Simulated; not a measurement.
Consider the ligand exchange at a Ge–C bond: `[CH3][GeH2][C](=N)F` + `C#CO` → `C#C[O][GeH2][CH3]` + `N=CF`.

Calculated with an electronic-structure code (gas phase, PBE0-D4/def2-TZVP geometries, no zero-point term in ΔE). CBS: MP2 limit from def2 TZ/QZ plus the TZ coupled-cluster correction, frozen cores. This one scheme is used for every species. For Ge outer-core shells are correlated without core-valence functions, which leaves a few kJ/mol of doubt a bond. Scalar relativity is left out up to krypton. One conformer a species, not always the lowest.

| species | HF/CBS(def2) energy (Eh) |
| --- | --- |
| `[CH3][GeH2][C](=N)F` | -2308.62465 |
| `C#CO` | -151.74229 |
| `C#C[O][GeH2][CH3]` | -2267.40535 |
| `N=CF` | -192.99347 |

Question: Work out ΔE.

Answer: ΔE = (-2267.40535) + (-192.99347) − (-2308.62465) − (-151.74229) = -0.03188 Eh = -83.7 kJ/mol. CCSD(T)/CBS gives -64.5 kJ/mol.

Largest T1 diagnostic among the species: 0.013.

In def2-TZVPP, CCSD(T) changes the Hartree–Fock value by +16.2 kJ/mol (the triples alone add +1.3 kJ/mol) and MP2 changes it by +12.1 kJ/mol. From PBE to PBE0 (25 % exact exchange), in def2-TZVPP and without D4, ΔE moves by −3.6 kJ/mol.

Wall times of runs on species here (5 to 11 atoms): PBE0-D4/def2-TZVPP single point (4 runs), 0.45 to 3 s each; CCSD(T)/def2-TZVPP single point (4 runs), 2.7 s to 4.2 min each. They ran on 2 to 4 threads of Arm Neoverse V2. The hosts were shared with other jobs. The program was a development build.
